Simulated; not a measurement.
Reactions of C3HF5 (`FC=C(F)C(F)(F)F`).

Gas-phase electronic energies from the program, PBE0-D4/def2-TZVP geometries. CBS: MP2 limit from def2 TZ/QZ plus the TZ coupled-cluster correction, frozen cores. This one scheme is used for every species, atoms too. Double bonds are as drawn, so ΔE can hold a change between cis and trans. Open shells (•) are unrestricted, without spin–orbit coupling. Spin–orbit coupling would lower the free atoms: a little for C, F. For Br outer-core shells are correlated without core-valence functions, so the limit isn't a true one: a few kJ/mol of doubt a bond, and 10 to 20 or more in all where bonds break to atoms. Scalar relativity is left out up to krypton. Each species was taken in one conformer, which may not be the lowest.

Q: Order these by ΔE at CCSD(T)/CBS, lowest first. (Best estimate.)
A. `F/C=C(\F)C(F)(F)F` + HBr → `F/C=C(\F)Br` + `FC(F)F`
B. `F/C=C(\F)C(F)(F)F` + H₂ → `C=C(F)C(F)(F)F` + H–F
C. `F/C=C(\F)C(F)(F)F` + H₂ → `F/C=C(\F)C(F)F` + H–F
D. `F/C=C(\F)C(F)(F)F` → `FC=C(F)F` + `F[C]F`
E. `F/C=C(\F)C(F)(F)F` → 3 C• + 5 F• + H•
F. `F/C=C(\F)C(F)(F)F` + CH₃OH → `CO/C(F)=C/F` + `FC(F)F`
G. `F/C=C(\F)C(F)(F)F` + `FC(F)(F)S` → `FC(F)(F)SC(F)(F)F` + `F/C=C/F`

A: B (-127.9 kJ/mol), C (-58.3 kJ/mol), F (+6.3 kJ/mol), A (+29.5 kJ/mol), G (+41.1 kJ/mol), D (+290.0 kJ/mol), E (+3806.9 kJ/mol).

Largest T1 diagnostic: 0.017, for `F[C]F`.

Wall times of runs on species here: PBE0-D4/def2-TZVP vibrational analysis (13 runs), 0.15 s to 2.6 min each. They ran on 2 to 8 threads of various AMD EPYC, Arm Neoverse and Intel Xeon processors (where recorded), plus one NVIDIA H100 GPU for one of the runs. Some shared hosts and GPUs; development build.
